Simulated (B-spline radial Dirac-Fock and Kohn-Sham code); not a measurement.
Level of theory: relativistic Hartree-Fock (Dirac-Fock) wave functions, averaged over the configuration; a radial B-spline solver.

Question: This computed X-ray form factor belongs to an atom or ion in its tabulated ground configuration. Which?

```csv
sin θ/λ (Å⁻¹),f₀
0.25,9.929
0.3,9.898
0.45,9.774
0.5,9.721
1.1,8.745
1.2,8.531
1.6,7.588
3,4.285
5,1.907
```

Answer: Rh³⁵⁺, with 10 electrons in [He] 2s2 2p6. f₀ tends to the number of electrons as s goes to zero, which the first rows give only roughly, and the rate of fall reflects the nuclear charge, 45.

Question: This computed X-ray form factor belongs to an atom or ion in its tabulated ground configuration. Which?

| sin θ/λ (Å⁻¹) | f₀ |
| --- | --- |
| 0.08 | 33.954 |
| 0.1 | 33.928 |
| 0.16 | 33.816 |
| 0.65 | 31.194 |
| 0.77 | 30.186 |
| 0.92 | 28.803 |
| 1.3 | 25.023 |
| 1.54 | 22.679 |
| 3.07 | 12.346 |

Answer: Pu⁶⁰⁺, with 34 electrons in [Ar] 3d10 4s2 4p4. f₀ tends to the number of electrons as s goes to zero, which the first rows give only roughly, and the rate of fall reflects the nuclear charge, 94.
